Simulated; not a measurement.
`C[O][Ta](=[O])([OH])[OH]` and `[NH2][Ta](=[O])([OH])[OH]` differ in one atom or group.

PBE0-D4/def2-TZVP geometries, multiplicity 1. Each molecule was computed in one conformer, which needn't be the lowest.

Elements past krypton have def2 core potentials.

```csv
property,`C[O][Ta](=[O])([OH])[OH]`
zero-point energy (PBE0-D4/def2-TZVP) / kJ/mol,186.0
LUMO energy (PBE/def2-TZVPP) / eV,-1.06
size of the dipole moment (B3LYP/def2-TZVPP) / D,2.92
LUMO energy (PBE0/def2-TZVPP) / eV,-0.26
HOMO energy (PBE/def2-TZVPP) / eV,-7.04
size of the dipole moment (ωB97M-V/def2-TZVPP) / D,2.96
```

Problem. Give the same properties after the change, and the shifts. (Best estimate.)

Solution. The program gave:
| property | `[NH2][Ta](=[O])([OH])[OH]` | shift |
| --- | --- | --- |
| zero-point energy (PBE0-D4/def2-TZVP) / kJ/mol | 142.0 | -44.0 |
| LUMO energy (PBE/def2-TZVPP) / eV | -1.10 | -0.04 |
| size of the dipole moment (B3LYP/def2-TZVPP) / D | 3.80 | 0.88 |
| LUMO energy (PBE0/def2-TZVPP) / eV | -0.30 | -0.04 |
| HOMO energy (PBE/def2-TZVPP) / eV | -6.52 | 0.52 |
| size of the dipole moment (ωB97M-V/def2-TZVPP) / D | 3.85 | 0.89 |

The zero-point energy changes by -44.0 kJ/mol with -6 modes. Dipoles are sizes alone; their direction can turn.

Positive LUMOs are unbound, so they and the gaps depend on the basis.

B3LYP here is the variant with VWN-RPA as its local correlation; programs differ in this.

Wall-clock times of runs on species here (9 to 11 atoms): PBE0-D4/def2-TZVPP single point (2 runs), 2.8 to 4.3 s each; B97M-V/def2-TZVPP single point (2 runs), 9.5 to 15 s each; wB97M-V/def2-TZVPP single point (2 runs), 12 to 17 s each; PBE0-D4/def2-TZVP relaxation (2 runs), 28 to 39 s each; PBE0-D4/def2-TZVP vibrational analysis (2 runs), 1.9 to 3.6 min each. They ran on 4 threads of Arm Neoverse V2. The hosts were shared, and the program was a development build.
